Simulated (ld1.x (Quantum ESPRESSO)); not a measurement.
**nobelium PAW: all-electron and pseudo phase curves**

nobelium (No), PAW, made with ld1.x (Quantum ESPRESSO) 7.5 (PBE, fully relativistic). Core [Xe] 4f14 5d10, reference 5f14 6s2 6p6 6d0 7s1 7p0 (charge +1). Waves: 6s (bound): rcut 1.55, rcutus 1.90 bohr; 7s (bound): rcut 1.55, rcutus 1.90 bohr; 6p (bound): rcut 2.05, rcutus 2.35 bohr; 7p (bound, empty): rcut 2.05, rcutus 2.35 bohr; 6d (bound, empty): rcut 2.95, rcutus 3.40 bohr; 6d channel at -0.15 Ry: rcut 2.95, rcutus 3.40 bohr; 5f (bound): rcut 1.30, rcutus 1.70 bohr; 5f channel at -0.1 Ry: rcut 1.30, rcutus 1.70 bohr. Local part: all-electron potential smoothed inside 3.00 bohr (lloc = -1). Core correction: Bessel-smoothed model core, default radius (core density twice the valence density). Augmentation charge: GAUSS, radius 1.35 bohr.

Open shells are filled in proportion to 2j + 1 (rel_dist='average').

The phase is arctan(r·u′/u) with u = r·R(r), unwrapped; energies in Ry, scanned from -7 to 5 Ry. A pole is an energy at which the radial function vanishes at the test radius. The pseudo phase is shifted by a multiple of π to meet the all-electron one at the reference energy, and phase errors are pseudo minus all-electron; the curves can meet again beyond the range given. Levels narrower than the energy grid can be missing from the lists of poles.

```
channel  radius (bohr)  reference energy (Ry)  poles, all-electron      poles, pseudo  unbroken range about the reference energy with phases within 0.05 rad  phase error 1 Ry above the reference energy (rad)
      s           3.69                  -0.72    -5.19, 0.06, 4.52  -5.19, 0.06, 4.42                                                              below 2.0                                             -0.000
   p1/2           3.69                  -0.45          -3.35, 0.78        -3.35, 0.78                                                              below 2.5                                             -0.000
   p3/2           3.69                  -0.36          -2.11, 1.45        -2.11, 1.45                                                              below 3.3                                             -0.000
   d3/2           3.69                  -0.47          -0.14, 3.09        -0.14, 3.14                                                              below 4.8                                             +0.000
   d5/2           3.69                  -0.43          -0.03, 3.27        -0.03, 2.92                                                              below 3.1                                             +0.001
   f5/2           3.69                  -1.02          -1.01, 1.95        -1.01, 1.96                                                              below 3.2                                             +0.000
   f7/2           3.69                  -0.85          -0.85, 1.99        -0.85, 2.00                                                              below 3.3                                             +0.000
```

The ghost test of this file was not conclusive.

Phases in the p3/2 channel:

| E (Ry) | all-electron | pseudo |
| --- | --- | --- |
| -7.00 | 1.462 | 1.462 |
| -6.74 | 1.460 | 1.460 |
| -6.48 | 1.457 | 1.457 |
| -6.22 | 1.455 | 1.455 |
| -5.96 | 1.452 | 1.452 |
| -5.70 | 1.449 | 1.449 |
| -5.44 | 1.445 | 1.445 |
| -5.18 | 1.442 | 1.442 |
| -4.92 | 1.437 | 1.437 |
| -4.66 | 1.433 | 1.433 |
| -4.40 | 1.428 | 1.428 |
| -4.14 | 1.422 | 1.422 |
| -3.88 | 1.416 | 1.416 |
| -3.62 | 1.408 | 1.408 |
| -3.36 | 1.399 | 1.399 |
| -3.10 | 1.388 | 1.388 |
| -2.84 | 1.374 | 1.374 |
| -2.58 | 1.351 | 1.351 |
| -2.32 | 1.285 | 1.285 |
| -2.06 | -1.669 | -1.669 |
| -1.80 | -1.775 | -1.775 |
| -1.54 | -1.817 | -1.817 |
| -1.28 | -1.861 | -1.861 |
| -1.02 | -1.921 | -1.921 |
| -0.76 | -2.018 | -2.018 |
| -0.50 | -2.208 | -2.208 |
| -0.24 | -2.687 | -2.687 |
| 0.02 | -3.664 | -3.664 |
| 0.28 | -4.244 | -4.244 |
| 0.54 | -4.467 | -4.467 |
| 0.80 | -4.577 | -4.577 |
| 1.06 | -4.644 | -4.645 |
| 1.32 | -4.692 | -4.692 |
| 1.58 | -4.730 | -4.731 |
| 1.84 | -4.764 | -4.765 |
| 2.10 | -4.797 | -4.798 |
| 2.36 | -4.833 | -4.836 |
| 2.62 | -4.878 | -4.883 |
| 2.88 | -4.941 | -4.950 |
| 3.14 | -5.046 | -5.067 |
| 3.40 | -5.268 | -5.338 |
| 3.66 | -5.929 | -6.194 |
| 3.92 | -7.016 | -7.185 |
| 4.18 | -7.438 | -7.506 |
| 4.44 | -7.596 | -7.635 |
| 4.70 | -7.677 | -7.704 |
| 4.96 | -7.726 | -7.748 |

Time and hardware: the calculation behind this took 5 s of wall time on one thread (processor not recorded).
